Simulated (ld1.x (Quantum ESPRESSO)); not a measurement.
Logarithmic derivatives: scandium (Sc), TM

- Element: Sc (Z = 21)
- Generator: ld1.x (Quantum ESPRESSO) 7.5
- Type: norm-conserving Troullier–Martins (Kleinman–Bylander form)
- Functional: PBE
- Relativity: scalar-relativistic
- Frozen core: [Ar]
- Valence charge: 3
- Reference configuration: 3d2 4s1 4p0
- Partial waves: 4s (bound): rc 3.60 bohr; 4p (bound, empty): rc 4.20 bohr; 3d (bound): rc 2.90 bohr
- Local potential: all-electron potential smoothed inside 2.30 bohr (lloc = -1)
- Core correction: Bessel-smoothed model core, default radius (core density twice the valence density)

The phase is arctan(r·u′/u) with u = r·R(r), unwrapped; energies in Ry, scanned from -2 to 5 Ry. A pole is an energy at which the radial function vanishes at the test radius. The pseudo phase is shifted by a multiple of π to meet the all-electron one at the reference energy, and phase errors are pseudo minus all-electron; the curves can meet again beyond the range given. Levels narrower than the energy grid can be missing from the lists of poles.

```csv
channel,radius (bohr),reference energy (Ry),"poles, all-electron","poles, pseudo",unbroken range about the reference energy with phases within 0.05 rad,phase error 1 Ry above the reference energy (rad)
s,4.54,-0.26,"0.09, 2.50","0.01, 0.18, 2.62",below 0.0,-3.068
p,4.54,-0.09,"0.52, 3.01","0.48, 1.61, 3.96",below 0.7,-0.131
d,4.54,-0.10,"-0.04, 1.35, 3.86","-0.04, 1.45, 4.50",below 0.4,+0.037
```

Phases in the s channel:

```tsv
E (Ry)	all-electron	pseudo
-2.00	1.399	1.398
-1.76	1.384	1.384
-1.52	1.365	1.364
-1.28	1.337	1.337
-1.04	1.296	1.295
-0.80	1.218	1.216
-0.56	1.005	1.001
-0.32	-0.348	-0.351
-0.08	-1.412	-1.424
0.16	-1.609	-4.693
0.40	-1.718	-4.823
0.64	-1.839	-4.926
0.88	-2.084	-5.090
1.12	-3.046	-5.585
1.36	-4.196	-7.008
1.60	-4.476	-7.528
1.84	-4.585	-7.684
2.08	-4.645	-7.761
2.32	-4.687	-7.809
2.56	-4.720	-7.846
2.80	-4.750	-7.878
3.04	-4.782	-7.910
3.28	-4.819	-7.948
3.52	-4.872	-8.002
3.76	-4.966	-8.102
4.00	-5.215	-8.414
4.24	-6.401	-10.015
4.48	-7.415	-10.685
4.72	-7.630	-10.832
4.96	-7.714	-10.896
```

The run behind this took 1.9 s on one thread (processor not recorded).
